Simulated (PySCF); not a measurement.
Two species compared at the same levels of theory.

First species: C4ClF2N.
SMILES: `N#C[C@@]1(F)C(F)=C1Cl`

Second species: C8H8.
Structure used (GFN2-xTB), in Å, numbered top down from 1:
```xyz
16
C8H8 angstrom
C      3.532   -0.374   -0.513
C      2.359   -0.637   -0.514
C      0.996   -0.977   -0.521
C      0.003   -0.085   -0.361
C      0.277    1.288   -0.166
C      0.466    2.463   -0.006
C     -1.447   -0.478   -0.355
C     -2.046   -0.320    1.043
H      4.554   -0.136   -0.512
H      0.769   -2.025   -0.671
H      0.652    3.486    0.133
H     -1.996    0.160   -1.053
H     -1.547   -1.515   -0.684
H     -3.100   -0.589    1.036
H     -1.951    0.710    1.380
H     -1.529   -0.963    1.753
```

Levels: B3LYP/def2-SVPD for dipole moment, HOMO energy, LUMO energy, HOMO–LUMO gap, static isotropic polarisability and electronic spatial extent ⟨r²⟩ about the centre of nuclear charge; TDDFT B3LYP/def2-SVPD for lowest singlet excitation; TDA B3LYP/def2-SVPD for lowest triplet excitation (Tamm–Dancoff); GFN2-xTB for rotational constant A and rotational constant C. Geometries: GFN2-xTB. Each species is one conformer at its optimised geometry, gas phase, non-relativistic unless stated. Electronic properties by PySCF.

Dipoles, sizes and rotational constants follow the conformer. The torsions of the flexible species, by atom-mapped SMILES:
- `[CH:1]#[C:2]/[CH:3]=[C:4](\[C:5]#[CH:6])[CH2:7][CH3:8]`: C3–C4–C7–C8 110°

Which of the two has the higher rotational constant C, and by how much?

The second: 1.053 GHz against 1.024 GHz, a difference of 0.029 GHz.

Which of the two has the higher LUMO energy, and by how much?

The first: -1.45 eV against -1.66 eV, a difference of 0.21 eV.

Which of the two has the higher HOMO energy, and by how much?

The second: -6.46 eV against -8.72 eV, a difference of 2.26 eV.

Which of the two has the higher dipole moment, and by how much?

The first: 3.19 D against 0.80 D, a difference of 2.39 D.

Which has the higher ⟨r²⟩?

The second: 1130 bohr² against 1117 bohr², a difference of 13 bohr².

Which of the two has the higher HOMO–LUMO gap, and by how much?

The first: 7.27 eV against 4.80 eV, a difference of 2.47 eV.

Which has the higher static isotropic polarisability?

The second: 99.2 au against 64.6 au, a difference of 34.6 au.

Which of the two has the higher S1 energy, and by how much?

The first: 6.42 eV against 4.68 eV, a difference of 1.74 eV.

On the first: No computed singlet falls in the visible range (750 to 380 nm, 1.65 to 3.26 eV); S1 lies 3.16 eV above its blue end.

On the second: The dipole matches unit charges of opposite sign 0.17 Å apart (1 e·Å = 4.8032 D). The vertical singlet–triplet gap S1 − T1 is 1.84 eV (TDDFT singlet less Tamm–Dancoff triplet; S1: HOMO→LUMO, weight 0.94; T1: HOMO→LUMO, weight 0.97).

Of two timed runs behind this (TDDFT B3LYP/def2-SVPD; inputs of 8 to 16 atoms), the shorter took 25 s of wall time and the longer 41 s, on one thread of Arm Neoverse V1 (where recorded). Some hosts were shared with other jobs, which can slow a run.
